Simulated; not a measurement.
Reactions of `C[SiH](Cl)S[SiH2]Cl`.

Program: an electronic-structure code. Geometries: PBE0-D4/def2-TZVP. ΔE: electronic, gas phase. CBS: MP2 limit from def2 TZ/QZ plus the TZ coupled-cluster correction, frozen cores. This one scheme is used for every species. DFT in def2-TZVPP. Triplets are unrestricted, without spin–orbit coupling. Each species was taken in one conformer, which may not be the lowest. Close contacts that the SMILES don't draw, and that count in the energies: Al···Cl 2.52 Å in `C[SiH](Cl)[SiH2][AlH2]`.

| reaction | CCSD(T)/CBS(def2) (kcal/mol) |
| --- | --- |
| `C[SiH](Cl)S[SiH2]Cl` + H₂ → `C[SiH2]Cl` + `S[SiH2]Cl` | 13.1 |
| `C[SiH](Cl)S[SiH2]Cl` + `O[SiH2]S` → `C[SiH](S)Cl` + `O[SiH2]S[SiH2]Cl` | 0.2 |
| `C[SiH](Cl)S[SiH2]Cl` + CH₄ → `C[SiH2]S[SiH](C)Cl` + HCl | 23.4 |
| `C[SiH](Cl)S[SiH2]Cl` → `[CH2]` (triplet) + `Cl[SiH2]S[SiH2]Cl` | ? |
| `C[SiH](Cl)S[SiH2]Cl` + `[AlH2][SiH2]S` → `C[SiH](Cl)[SiH2][AlH2]` + `SS[SiH2]Cl` | 32.4 |
| `C[SiH](Cl)S[SiH2]Cl` + CH₃NH₂ → `CN[SiH2]Cl` + `C[SiH](S)Cl` | 0.5 |
| `C[SiH](Cl)S[SiH2]Cl` + `BS` → `BS[SiH](C)Cl` + `S[SiH2]Cl` | ? |
| `C[SiH](Cl)S[SiH2]Cl` + CH₄ → `C[SiH](C)S[SiH2]Cl` + HCl | ? |
| `C[SiH](Cl)S[SiH2]Cl` + `BN` → `BN[SiH](C)Cl` + `S[SiH2]Cl` | 4.3 |
| `C[SiH](Cl)S[SiH2]Cl` + `N=CCF` → `Cl[SiH2]S[SiH2]Cl` + `CC(F)C=N` | 8.7 |

Fill in the missing values. (Estimate.)

The program gave: `C[SiH](Cl)S[SiH2]Cl` → `[CH2]` (triplet) + `Cl[SiH2]S[SiH2]Cl`: +117.3 kcal/mol; `C[SiH](Cl)S[SiH2]Cl` + `BS` → `BS[SiH](C)Cl` + `S[SiH2]Cl`: +3.7 kcal/mol; `C[SiH](Cl)S[SiH2]Cl` + CH₄ → `C[SiH](C)S[SiH2]Cl` + HCl: +24.7 kcal/mol.

Largest T1 diagnostic: 0.015, for `BS`.

Wall-clock times of runs on species here (2 to 15 atoms): PBE0-D4/def2-TZVPP single point (24 runs), 0.05 to 12 s each on 2 to 4 threads, plus one NVIDIA H100 GPU for 3 of the runs; PBE0-D4/def2-TZVP vibrational analysis (16 runs), 0.15 s to 2.5 min each on 2 to 4 threads. They ran on various AMD EPYC, Arm Neoverse and Intel Xeon processors (where recorded). Some hosts and some GPUs were shared with other jobs. The program was a development build.
